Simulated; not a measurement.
Q: Species: Ac III. Configuration: [Rn] 7s(up 0.5, down 0.5) (fractional occupations, a model configuration). Calculated with a radial shooting solver on a logarithmic mesh with Libxc functionals: scalar-relativistic Kohn-Sham, BLYP, spin-polarised, spherical densities, finite nucleus; Fermi nuclear charge, rms radius 5.6697 fm. Some entries of the table are withheld. Estimate them.

orbital  occ.  eigenvalue (Ry)  <r^2> (bohr^2)  <r> (bohr)
1s          2        -7865.292       0.0002873     0.01433
2s          2        -1453.036        0.004311     0.06021
2p          6        -1221.172        0.003790     0.05562
3s          2        -363.1195         0.02761      0.1553
3p          6        -298.1496         0.02926      0.1588
3d         10        -238.6907         0.02431      0.1442
4s          2        -90.97014          0.1287      0.3378
4p          6        -69.70862          0.1492      0.3625
4d         10        -47.27156          0.1639      0.3774
4f         14        -23.13051          0.1688      0.3787
5s          2        -20.31464          0.5699      0.7141
5p          6        -13.89227          0.7265      0.8045
5d         10         -6.90839           1.049      0.9606
6s          2              (1)           2.830       1.592
6p          6         -2.46910           4.242       1.945
7s          1         -1.07989           15.23         (2)

A: 
(1) 6s eigenvalue (Ry): -3.99205
(2) 7s <r> (bohr): 3.702

Time and hardware: the run behind this took 0.35 s of wall time on one thread (processor not recorded).
